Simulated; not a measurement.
Neutral rutherfordium inside a hard spherical wall (all orbitals vanish at R), configuration held at [Rn] 5f14 6d2 7s2 and not refilled when levels cross. Calculated with a radial shooting solver on a logarithmic mesh with Libxc functionals: scalar-relativistic Kohn-Sham, PBE, spin-polarised, spherical densities, finite nucleus; open shells are filled with parallel spins first (spin-orbit coupling, left out, can overturn this in heavy ions); Fermi nuclear charge, rms radius 5.95 fm (estimated from 0.836 A^(1/3) + 0.57 fm). Eigenvalues in eV for spin up, with the zero of energy where the potential of the charges vanishes at infinity; a dash marks a level that is unbound or too diffuse for the functional's potential to be trusted. A positive occupied level is held by the wall or, in an anion where self-interaction has pushed it up, behind a barrier. The pressure on the wall is -dE/dV.

R (bohr)	E (hartree)	kinetic (hartree)	e(6p)	e(5f)	e(7s)	e(6d)	e(7p, empty)	e(7d, empty)	pressure (GPa)
free	-38460.9068	48102.539	-33.590	-17.443	-6.192	-2.505	-1.368	-	0
15	-38460.9068	48102.539	-33.588	-17.441	-6.190	-2.503	-1.359	1.138	< 0.0001
10	-38460.9057	48102.548	-33.494	-17.345	-6.126	-2.423	-1.135	2.992	0.0248
6	-38460.8349	48102.976	-31.602	-15.371	-4.496	-0.692	2.271	12.578	5.14
3.5	-38459.4499	48109.019	-22.177	-4.878	12.491	11.282	30.772	59.665	399
3	-38457.7589	48116.258	-15.720	2.374	28.788	20.800	54.953	92.973	1360
2.5	-38453.1430	48135.461	-1.799	16.879	66.131	41.253	105.70	157.71	5710
1.5	-38374.6064	48419.978	164.49	137.30	463.73	262.84	577.21	691.14	268000

Run times: 8 timed runs behind this took 0.35 to 0.45 s of wall time each (median 0.4 s), on one thread (processor not recorded).
